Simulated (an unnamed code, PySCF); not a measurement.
Pair of molecules: HF (SMILES F) (first 2 atoms) with CH6Si (SMILES C[SiH3]); geometry from B3LYP-D3(BJ)/def2-TZVP, rigid monomers moved along the line of their centres of mass till H2···H8 is 2.93 Å.
(charge 0, multiplicity 1):
```xyz
10

F      0.46225     0.63421    -0.36073
H      0.76977     0.16003     0.38074
C     -1.46344     0.19889     3.93486
Si     0.03431    -0.85898     4.29820
H     -1.16685     1.20808     3.64556
H     -2.10382     0.26948     4.81590
H     -2.05037    -0.22398     3.11826
H      0.90817    -0.95198     3.08803
H     -0.34027    -2.24665     4.65245
H      0.87030    -0.28409     5.37618
```

Monomers are frozen at their geometry in the pair; levels with a basis set take the counterpoise correction.

Correlated levels freeze the cores. CBS(a, b) extrapolates the correlation energy as X⁻³ and adds the Hartree–Fock energy of set b.

Programs: unnamed code (Gaussian basis) for Hartree–Fock, density functionals and correlated methods; PySCF for the dispersion terms. Values without a source in brackets are computed.

PBE/def2-TZVPPD gives -34.5 meV for the interaction energy.

### Question
How do the other levels lie against it? Give each less PBE: PBE-D3(BJ)/def2-TZVPPD, r2SCAN/def2-TZVPPD, B3LYP/def2-TZVPPD, wB97M-V/def2-TZVPPD, MP2/CBS(aug-cc-pV(D+d)Z, aug-cc-pV(T+d)Z), MP2/CBS(aug-cc-pV(D+d)Z, aug-cc-pV(T+d)Z) + ΔCCSD(T)/aug-cc-pV(D+d)Z.

### Answer
PBE-D3(BJ)/def2-TZVPPD -9.9; r2SCAN/def2-TZVPPD 3.1; B3LYP/def2-TZVPPD 10.2; wB97M-V/def2-TZVPPD -1.8; MP2/CBS(aug-cc-pV(D+d)Z, aug-cc-pV(T+d)Z) -0.1; MP2/CBS(aug-cc-pV(D+d)Z, aug-cc-pV(T+d)Z) + ΔCCSD(T)/aug-cc-pV(D+d)Z -0.7 meV. 2 of 6 lie above PBE; the widest gap is to B3LYP/def2-TZVPPD.

The unnamed code is a first-principles code.
